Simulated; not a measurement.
Reactions of BrFHInS (`[F][In]([SH])[Br]`).

Gas-phase electronic energies from the program, PBE0-D4/def2-TZVP geometries. CCSD(T)/CBS is the MP2 limit (def2-TZVPP, def2-QZVPP) plus CCSD(T) − MP2 in def2-TZVPP, frozen cores. This one scheme is used for every species, atoms too. DFT in def2-TZVPP. No spin–orbit coupling; open shells (•) take unrestricted orbitals. Spin–orbit coupling would lower the free atoms: a little for F, S; clearly for Br; strongly for In. def2 core potentials past Kr. For Br, Ga, In outer-core shells are correlated without core-valence functions, so the limit isn't a true one: a few kJ/mol of doubt a bond, and 10 to 20 or more in all where bonds break to atoms. Scalar relativity is left out up to krypton. One conformer a species, not always the lowest.

```json
{"reaction": "`[F][In]([SH])[Br]` + `[SiH3]O[Si]O[SiH3]` → `[SiH3][O][In]([SH])[Br]` + `F[Si]O[SiH3]`", "CCSD(T)/CBS(def2) (kcal/mol)": "-5.3"}
{"reaction": "`[F][In]([SH])[Br]` + `[OH][Al]([F])[Br]` → `[OH][In]([F])[SH]` + `[F][Al]([Br])[Br]`", "CCSD(T)/CBS(def2) (kcal/mol)": "19.4"}
{"reaction": "`[F][In]([SH])[Br]` + `CCB(S)Br` → `[F][In]([Br])[Br]` + `CCB(S)S`", "CCSD(T)/CBS(def2) (kcal/mol)": "-6.0"}
{"reaction": "`[F][In]([SH])[Br]` → Br• + F• + H• + In• + S•", "CCSD(T)/CBS(def2) (kcal/mol)": "326.1"}
{"reaction": "`[F][In]([SH])[Br]` + `CBr` → `[SH][In]([Br])[Br]` + `CF`", "CCSD(T)/CBS(def2) (kcal/mol)": "-9.8"}
{"reaction": "`[F][In]([SH])[Br]` + `CN(C)BN` → `C[N](C)[In]([F])[SH]` + `NBBr`", "CCSD(T)/CBS(def2) (kcal/mol)": "?"}
{"reaction": "`[F][In]([SH])[Br]` + H–F → `[F][In]([F])[SH]` + HBr", "CCSD(T)/CBS(def2) (kcal/mol)": "?"}
{"reaction": "`[F][In]([SH])[Br]` + `[NH2][Ga]([NH2])[OH]` → `[OH][In]([F])[Br]` + `[NH2][Ga]([NH2])[SH]`", "CCSD(T)/CBS(def2) (kcal/mol)": "8.3"}
{"reaction": "`[F][In]([SH])[Br]` + `NBBr` → `[NH2][In]([SH])[Br]` + `FBBr`", "CCSD(T)/CBS(def2) (kcal/mol)": "9.1"}
{"reaction": "`[F][In]([SH])[Br]` + NH₃ → `[NH2][In]([SH])[Br]` + H–F", "CCSD(T)/CBS(def2) (kcal/mol)": "?"}
```

(1) Fill in the missing values. (An estimate is asked.)

Largest T1 diagnostic: 0.016, for `[F][In]([F])[SH]`.

Results:

(1) Computed: `[F][In]([SH])[Br]` + `CN(C)BN` → `C[N](C)[In]([F])[SH]` + `NBBr`: +31.5 kcal/mol; `[F][In]([SH])[Br]` + H–F → `[F][In]([F])[SH]` + HBr: +20.1 kcal/mol; `[F][In]([SH])[Br]` + NH₃ → `[NH2][In]([SH])[Br]` + H–F: +9.1 kcal/mol.

Wall-clock times of runs on species here (2 to 14 atoms): PBE0-D4/def2-TZVPP single point (25 runs), 0.15 to 8.5 s each on 2 to 4 threads, plus one NVIDIA H100 GPU for one of the runs; MP2/def2-QZVPP single point (18 runs), 4 to 36 s each on 2 to 4 threads, plus one NVIDIA H100 GPU for 2 of the runs; PBE0-D4/def2-TZVP relaxation (25 runs), 0.76 to 84 s each on 2 to 4 threads, plus one NVIDIA H100 GPU for 2 of the runs; PBE0-D4/def2-TZVP vibrational analysis (22 runs), 1.2 s to 3.9 min each on 2 to 4 threads. They ran on various AMD EPYC, Arm Neoverse and Intel Xeon processors (where recorded). Some hosts and some GPUs were shared, and the program was a development build.
